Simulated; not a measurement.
The input:
Input:
```yaml
crystal:
  periodic: [false, false, false]
  atoms:
    - {symbol: O, position_ang: [1.03867250, -0.66177303, -0.11694432]}
    - {symbol: C, position_ang: [0.36481505, 0.38647847, 0.30432946]}
    - {symbol: O, position_ang: [-1.01868746, 0.61323442, 0.05554607]}
    - {symbol: H, position_ang: [-1.43186145, -0.04592521, -0.47039925]}
basis:
  gaussian:
    orbitals: 3-21G.json
hamiltonian:
  xc: hf
magnetization: {spin_polarized: true, initial_magnetization: 1}
relax: {}
```
The basis file holds 3-21G in the JSON format of the Basis Set Exchange.

Question: What does this run give for the dipole moment, Mulliken (on the basis functions themselves) charges in atom order, <S^2>, number of basis functions, total energy at the end of the optimisation?

Answer: 
- dipole moment = 2.15 D
- Mulliken (on the basis functions themselves) charges in atom order = O1 -0.54, C2 0.81, O3 -0.69, H4 0.42
- <S^2> = 0.767
- number of basis functions = 29
- total energy at the end of the optimisation = -187.0668 Eh
